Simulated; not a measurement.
Exchange-correlation energy per electron (eV) across the periodic table, neutral atoms in their NIST ground configurations, period by period with the f blocks last; some elements are not shown. All-electron calculation, scalar-relativistic Kohn-Sham, r2SCAN, spin-polarised, spherical densities, finite nucleus; open shells are filled with parallel spins first (spin-orbit coupling, left out, can overturn this in heavy ions); meta-GGA in the generalised Kohn-Sham scheme; Fermi nuclear charge, rms radius of each element as measured or else 0.836 A^(1/3) + 0.57 fm. Program: a radial shooting solver on a logarithmic mesh with Libxc functionals.

He -14.49
Li -16.56  Be -18.66  B -20.86  C -23.45  N -26.35  O -28.54  F -31.10  Ne -33.97
Mg -37.28  Al -38.83  Si -40.46  P -42.15  S -43.64  Cl -45.21  Ar -46.88
K -48.06  Ca -49.20  Sc -50.61  Ti -52.12  V -53.70  Cr -55.68  Mn -57.06  Fe -58.54  Co -60.09  Ni -61.71  Cu -63.63  Zn -65.12  Ga -66.52  Ge -67.91  As -69.31  Se -70.60  Br -71.91  Kr -73.24
Rb -74.35  Sr -75.44  Zr -77.79  Nb -79.16  Mo -80.45  Tc -81.57  Ru -82.84  Rh -84.08  Pd -85.45  Ag -86.64  Cd -87.78  In -88.89  Sn -90.00  Sb -91.11  Te -92.17  I -93.24  Xe -94.33
Cs -95.29  Ba -96.23  Lu -115.2  Hf -116.4  Ta -117.7  W -118.9  Re -120.1  Os -121.3  Ir -122.5  Pt -123.8  Au -125.0  Hg -126.2  Tl -127.3  Pb -128.4  Bi -129.6  Po -130.7  At -131.8  Rn -132.9
Fr -134.0  Ra -135.0  Lr -153.7  Rf -155.0  Db -156.3  Sg -157.7  Bh -159.0  Hs -160.3
La -97.22  Ce -98.40  Pr -99.78  Pm -102.3  Sm -103.6  Eu -104.9  Gd -106.1  Dy -108.7  Ho -110.0  Er -111.3  Tm -112.6  Yb -114.0
Ac -136.1  Th -137.2  Pa -138.4  U -139.6  Np -140.9  Pu -142.2  Am -143.5  Cm -144.7  Bk -145.9  Cf -147.2  Es -148.5  Fm -149.8  Md -151.1  No -152.5

Timing: 103 timed runs behind this took 0.12 to 5.5 s of wall time each (median 0.31 s), on one thread (processor not recorded).
